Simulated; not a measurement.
Single points on C9H12MoO3⁺, that is fac-Mo(C2H4)3(CO)3 with one electron fewer.

```yaml
crystal:
  periodic: [false, false, false]
  atoms:
    - {symbol: Mo, position_ang: [-0.258788, -0.267907, -0.263385]}
    - {symbol: C, position_ang: [0.280420, -0.700462, 2.048364]}
    - {symbol: C, position_ang: [-1.074386, -0.408339, 2.095482]}
    - {symbol: H, position_ang: [0.638637, -1.734108, 2.177780]}
    - {symbol: H, position_ang: [1.031168, 0.092289, 2.223586]}
    - {symbol: H, position_ang: [-1.440350, 0.599117, 2.341189]}
    - {symbol: H, position_ang: [-1.813582, -1.222309, 2.175974]}
    - {symbol: C, position_ang: [-0.232377, -0.369432, -2.290799]}
    - {symbol: O, position_ang: [-0.221460, -0.472280, -3.439047]}
    - {symbol: C, position_ang: [2.043212, 0.303499, -0.705433]}
    - {symbol: C, position_ang: [2.113583, -1.045255, -0.390915]}
    - {symbol: H, position_ang: [2.166454, 0.646715, -1.744885]}
    - {symbol: H, position_ang: [2.205528, 1.070140, 0.074714]}
    - {symbol: H, position_ang: [2.365734, -1.390128, 0.622360]}
    - {symbol: H, position_ang: [2.206558, -1.796396, -1.192490]}
    - {symbol: C, position_ang: [-2.286418, -0.277277, -0.364941]}
    - {symbol: O, position_ang: [-3.434660, -0.287409, -0.467849]}
    - {symbol: C, position_ang: [-0.739545, 2.035836, 0.268796]}
    - {symbol: C, position_ang: [-0.425787, 2.088544, -1.080961]}
    - {symbol: H, position_ang: [-1.781044, 2.147813, 0.609730]}
    - {symbol: H, position_ang: [0.037488, 2.224001, 1.032714]}
    - {symbol: H, position_ang: [0.583282, 2.351462, -1.430153]}
    - {symbol: H, position_ang: [-1.228624, 2.155309, -1.833564]}
    - {symbol: C, position_ang: [-0.325958, -2.296784, -0.237970]}
    - {symbol: O, position_ang: [-0.409085, -3.446637, -0.228318]}
basis:
  gaussian: {orbitals: def2-TZVP, initial_orbitals: start.molden}
total_charge: 1
magnetization: {spin_polarized: true, initial_magnetization: 1}
hamiltonian: {xc: pbe, dispersion: d4}
scf: {omitted_lower_state_checks: [starts]}
output: {orbitals: {seedname: orbitals}}
```

The file start.molden holds the orbitals of an earlier run on this structure, at another level or in another basis.

```sh
$ dft run in.yaml --threads 4 --pin off --events-out ev --progress --plain --max-ram 9574MiB
```

Shortened log:

```
Functional definition: PBE
2909 factors; their error is unknown
mean field evaluation 1: about -17507.8036 eV, gradient 1.1e1 eV
mean field evaluation 2: about -17508.1397 eV, gradient 4.0e-1 eV
mean field evaluation 4: about -17508.0662 eV, gradient 7.7e-3 eV
mean field evaluation 8: about -17508.0662 eV, gradient 2.2e-5 eV
mean field -17508.06623311 eV, -643.4095666734 hartree, gradient 2.2e-5 eV, S^2 0.752895; 0 other end points of the search recorded, 0 dependent functions left out
reference -17508.06629087 eV, -643.4095687959 hartree; 52, 51 occupied and 432, 433 virtual orbitals, 2909 factors
Total energy: -17508.93442792 eV, -643.4414722442 hartree
Checks for a lower state left out: starts
```

It took 64 s on 4 threads of Intel Xeon on a shared host, peak host memory 1.6 GiB.

As the first input, with `hamiltonian: {xc: pbe0, dispersion: d4}` (abridged; 4 min):

```
Functional definition: PBE0
mean field -17507.00255556 eV, -643.3704772444 hartree, gradient 1.3e-5 eV, S^2 0.755335
Total energy: -17507.75863487 eV, -643.3982626463 hartree
Checks for a lower state left out: starts
```

Geometry: PBE-D4/def2-SVP.

In the def2 sets Mo takes a core potential; there is no spin–orbit coupling. The name describes the singlet; other states may take another shape.
